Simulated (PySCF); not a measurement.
## How the method moves the HOMO and LUMO of `COB(O)C#N`

Species: C2H4BNO2.
Atom-mapped SMILES: `[CH3:1][O:2][B:3]([OH:4])[C:5]#[N:6]` (hydrogens: H7, H8, H9 on C1; H10 on O4)

Cartesian coordinates in Å at the PBE0-D3(BJ)/def2-SVP level; atoms count from 1:
```
atom  x, y, z in Å
C1     1.6563   -0.3961    0.0180
O2     0.6277    0.5684    0.0239
B3    -0.6711    0.2434    0.0304
O4    -1.1002   -1.0411    0.0337
C5    -1.7080    1.4147    0.0360
N6    -2.5207    2.2404    0.0402
H7     2.3547   -0.1709    0.8371
H8     2.2047   -0.3327   -0.9339
H9     1.2649   -1.4163    0.1419
H10   -2.0574   -1.1334    0.0448
```

Basis pcSseg-2 throughout (PySCF), one geometry. Geometry: PBE0-D3(BJ)/def2-SVP, one conformer, isolated molecule.

Question: How do the orbital energies, the gap and the dipole change with the method?

Answer: 
```tsv
method	kind	HOMO (eV)	LUMO (eV)	gap (eV)	μ (D)	SCF cycles
BLYP	GGA	-7.69	-1.93	5.76	3.93	17
OPBE	GGA	-7.76	-1.93	5.82	3.89	17
PBE	GGA	-7.79	-2.06	5.73	3.93	17
B97-D	GGA	-7.80	-1.95	5.86	3.92	17
KT2	GGA	-7.89	-2.06	5.83	3.88	17
BP86	GGA	-7.89	-2.14	5.75	3.94	16
KT3	GGA	-7.92	-2.01	5.90	3.86	17
LDA	LDA	-7.95	-2.33	5.62	4.01	17
B97-2	global hybrid	-9.03	-1.12	7.91	3.90	14
B3LYP	global hybrid	-9.07	-1.33	7.75	3.93	14
PBE0	global hybrid	-9.31	-1.09	8.22	3.92	15
mPW1PW91	global hybrid	-9.34	-1.10	8.24	3.92	14
BHandHLYP	global hybrid	-10.76	-0.03	10.74	3.94	14
CAM-B3LYP	range-separated hybrid	-10.77	0.05	10.82	3.96	13
wB97X-D	range-separated hybrid	-11.22	0.77	11.99	3.94	14
LC-wPBE	range-separated hybrid	-12.14	1.26	13.39	3.97	14
HF	Hartree–Fock	-12.91	2.31	15.22	3.97	13
```

The HOMO spans 5.22 eV, from BLYP down to HF, and the gap runs from 5.62 eV (LDA) to 15.22 eV (HF). Over the methods BLYP (0 %), OPBE (0 %), PBE (0 %), B97-D (0 %), KT2 (0 %), BP86 (0 %), KT3 (0 %), LDA (0 %), B97-2 (21 %), B3LYP (20 %), PBE0 (25 %), mPW1PW91 (25 %), BHandHLYP (50 %), HF (100 %), a straight line through the gap against the share of exact exchange rises by 0.95 eV for each 10 % (correlation coefficient 0.999). The dipole ranges from 3.86 D (KT3) to 4.01 D (LDA). This basis has no diffuse functions.

Run times: 17 timed runs behind this (inputs of 10 atoms) needed 16 to 46 s of wall time each (median 35 s), on one thread of Arm Neoverse V1. Of these: HF/pcSseg-2 NMR shielding, 16 s; BHandHLYP/pcSseg-2 NMR shielding, 25 s; wB97X-D/pcSseg-2 NMR shielding, 33 s; KT3/pcSseg-2 NMR shielding, 40 s; PBE/pcSseg-2 NMR shielding, 41 s; LC-wPBE/pcSseg-2 NMR shielding, 46 s. The times give a sense of scale, and aren't a controlled comparison. The hosts were shared, so the times are rough.
